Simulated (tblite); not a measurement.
Compound: C₄H₉ClO₂Si₂.
Cartesian coordinates in Å at the GFN2-xTB level; atoms count from 1:
```
atom  x, y, z in Å
C1     2.5302    0.1625    0.4417
C2     1.0655    0.5121    0.4074
O3     0.5615    1.2824    1.2009
C4     0.2381   -0.1641   -0.6155
C5    -0.9678    0.7194   -0.9421
Si6   -2.0308    0.7164    0.6412
Cl7   -3.9754    0.6418    0.1071
O8    -1.6556   -0.8164    1.1497
Si9   -0.5031   -1.6558    0.3839
H10    3.0369    0.7224   -0.3441
H11    2.6766   -0.8977    0.2537
H12    2.9632    0.4403    1.3992
H13    0.8211   -0.4507   -1.4892
H14   -1.5284    0.2916   -1.7764
H15   -0.6347    1.7116   -1.2476
H16   -1.9046    1.6032    1.7714
H17   -1.0829   -2.6149   -0.5479
H18    0.3817   -2.1981    1.4007
```

Level: GFN2-xTB in tblite, geometry and Hessian alike; calculated harmonic values, unscaled, isolated species. Against measured fundamentals such values can be off by several per cent, at times by over 20. Modes of hydrogen on silicon can be 10 to 20 % off. One conformer, not necessarily the lowest.

Harmonic wavenumbers (cm⁻¹): 67.0, 79.1, 95.1, 104.4, 133.7, 163.7, 217.2, 284.3, 317.8, 348.3, 434.0, 491.0, 505.6, 544.6, 561.1, 568.0, 618.4, 629.4, 701.8, 732.0, 738.6, 760.5, 786.1, 793.3, 896.5, 941.8, 974.0, 994.5, 1040.1, 1065.9, 1141.0, 1163.0, 1222.5, 1303.8, 1368.5, 1454.0, 1460.9, 1466.8, 1706.4, 2315.3, 2360.8, 2438.8, 2962.6, 2981.0, 2990.0, 3010.8, 3040.2, 3052.3.

A = 2132, B = 680.2, C = 606.1 MHz; mass 179.983 u (most abundant isotopes); point group C1, symmetry number 1.

Task: Zero-point energy?

Result: ½Σν̃ = 27013 cm⁻¹ = 77.23 kcal/mol.

Task: Entropy at 273.15 K, 1 bar (ideal gas, RRHO, classical rotation)?

Result: Translation 41.06, rotation 30.02, vibration 30.39: S = 101.5 cal/(mol K).

Task: And Cp and H(273.15 K) − H(0)?

Result: Cp = 40.83 cal/(mol K), of which vibrations give 32.88 (their classical limit is 48 R = 95.4); H(273.15 K) − H(0) = 6.68 kcal/mol without the zero-point energy, 4.51 from vibrations.

Task: Blend soft modes into free rotors: weight 1/[1 + (100 cm⁻¹/ν̃)⁴] for the oscillator and the rest for a rotor with moment μB/(μ + B), μ = h/(8π²ν), B = 10⁻⁴⁴ kg m². What vibrational entropy results?

Result: 28.54 cal/(mol K) in place of 30.39, which changes −T·S at 273.15 K by +0.50 kcal/mol.

Task: Which modes carry the vibrational entropy at 273.15 K?

Result: 67.0 cm⁻¹: 4.07; 79.1 cm⁻¹: 3.74; 95.1 cm⁻¹: 3.38; 104.4 cm⁻¹: 3.20; 133.7 cm⁻¹: 2.72; 163.7 cm⁻¹: 2.34 cal/(mol K); the other 42 give 10.94 together.

Task: What must be added to the electronic energy to get the Gibbs energy at 273.15 K and 1 bar?

Result: ZPE + [H(273.15 K) − H(0)] − T·S = 77.23 + 6.68 − 27.72 = 56.19 kcal/mol.

Task: How do the functions run with temperature in this model?

Result: 
```json
{"T (K)": "100", "S (cal/(mol K))": "72.4", "Cp (cal/(mol K))": "20.5", "H − H(0) (kcal/mol)": "1.38", "G − H(0) (kcal/mol)": "-5.86", "ln q(vib)": "1.75"}
{"T (K)": "200", "S (cal/(mol K))": "90.1", "Cp (cal/(mol K))": "32.2", "H − H(0) (kcal/mol)": "4.00", "G − H(0) (kcal/mol)": "-14.02", "ln q(vib)": "4.77"}
{"T (K)": "300", "S (cal/(mol K))": "105.4", "Cp (cal/(mol K))": "43.8", "H − H(0) (kcal/mol)": "7.82", "G − H(0) (kcal/mol)": "-23.82", "ln q(vib)": "7.81"}
{"T (K)": "500", "S (cal/(mol K))": "132.2", "Cp (cal/(mol K))": "61.0", "H − H(0) (kcal/mol)": "18.43", "G − H(0) (kcal/mol)": "-47.66", "ln q(vib)": "13.78"}
{"T (K)": "800", "S (cal/(mol K))": "164.5", "Cp (cal/(mol K))": "76.0", "H − H(0) (kcal/mol)": "39.21", "G − H(0) (kcal/mol)": "-92.36", "ln q(vib)": "22.03"}
{"T (K)": "1000", "S (cal/(mol K))": "182.1", "Cp (cal/(mol K))": "82.3", "H − H(0) (kcal/mol)": "55.07", "G − H(0) (kcal/mol)": "-127.06", "ln q(vib)": "26.98"}
```

q(vib) and H(0) count from the zero-point level.

Hindered rotation and anharmonicity are outside this model. Other conformers, if any are populated, would add a mixing term that is left out. The structure is chiral; the term R ln 2 for an equal mix with its mirror image is left out.

On Arm Neoverse N1, one thread (shared host), this took 1.6 s. The figure is for the frequency step alone.
